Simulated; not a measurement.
CH4NS, SMILES `C[N+]S` (excited triplet) (charge 1, multiplicity 3). This triplet is an excited state, 1.15 eV above the relaxed singlet at the level frozen-core CCSD(T)/cc-pVTZ.

Z-matrix (Å, degrees):
```
N
C 1 1.4165
H 2 1.0903 1 108.96
H 2 1.0973 3 111.49 1 121.83
H 2 1.1020 3 109.32 4 119.78
S 1 1.5948 2 140.82 3 -178.97
H 6 1.3661 1 96.94 2 -105.97
```
Charge +1, spin multiplicity 3.

Question: Give the natural occupations of the active orbitals, the CASSCF energy and the corrected energy for frozen-core SC-NEVPT2@CASSCF(6e,6o)/cc-pVTZ // B3LYP-D3(BJ)/def2-TZVP.

Answer: 
```
Property                                          Value
-------------------  ----------------------------------
natural occupations  1.98, 1.97, 1.01, 1.00, 0.03, 0.02
CASSCF energy                              -491.9110 Ha
corrected energy                           -492.3600 Ha
```
